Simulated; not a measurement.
All-electron atom: No XLVIII in [Kr] 4d10 4f9.

Method: scalar-relativistic Kohn-Sham, PBEsol, spin-polarised, spherical densities, finite nucleus; open shells are filled with parallel spins first (spin-orbit coupling, left out, can overturn this in heavy ions); Fermi nuclear charge, rms radius 5.9 fm (estimated from 0.836 A^(1/3) + 0.57 fm); computed with a radial shooting solver on a logarithmic mesh with Libxc functionals.

Energy parts (eV):
| part | energy |
|---|---|
| total | -957068.20 |
| kinetic | 1190378.81 |
| electron-nucleus | -2364234.47 |
| Hartree | 229853.26 |
| exchange-correlation | -13065.80 |

Orbitals (lengths in bohr, moments of r in powers of bohr):
orbital  occ.  eigenvalue (eV)      <r>      <r^2>
1s up       1        -151919.3  0.01162  0.0001928
1s down     1        -151919.3  0.01162  0.0001928
2s up       1        -31215.35  0.04870   0.002837
2s down     1        -31214.96  0.04870   0.002837
2p up       3        -25264.97  0.04690   0.002704
2p down     3        -25264.56  0.04690   0.002704
3s up       1        -9581.598   0.1257    0.01814
3s down     1        -9573.218   0.1257    0.01812
3p up       3        -7962.492   0.1323    0.02032
3p down     3        -7953.220   0.1322    0.02029
3d up       5        -6785.450   0.1209    0.01705
3d down     5        -6778.105   0.1208    0.01702
4s up       1        -3897.317   0.2630    0.07796
4s down     1        -3885.261   0.2632    0.07809
4p up       3        -3347.114   0.2844    0.09166
4p down     3        -3336.189   0.2847    0.09185
4d up       5        -2888.827   0.2883    0.09514
4d down     5        -2877.989   0.2887    0.09542
4f up       7        -2458.666   0.2690    0.08246
4f down     2        -2445.725   0.2696    0.08285
5s up       0        -2062.256   0.4764     0.2533
5s down     0        -2056.722   0.4773     0.2542
5p up       0        -1837.064   0.5143     0.2962
5p down     0        -1832.356   0.5153     0.2972

The highest occupied level is 4f down at -2445.7 eV. Spin moment in Bohr magnetons: 5.

Time and hardware: the calculation behind this took 0.24 s of wall time on one thread (processor not recorded).
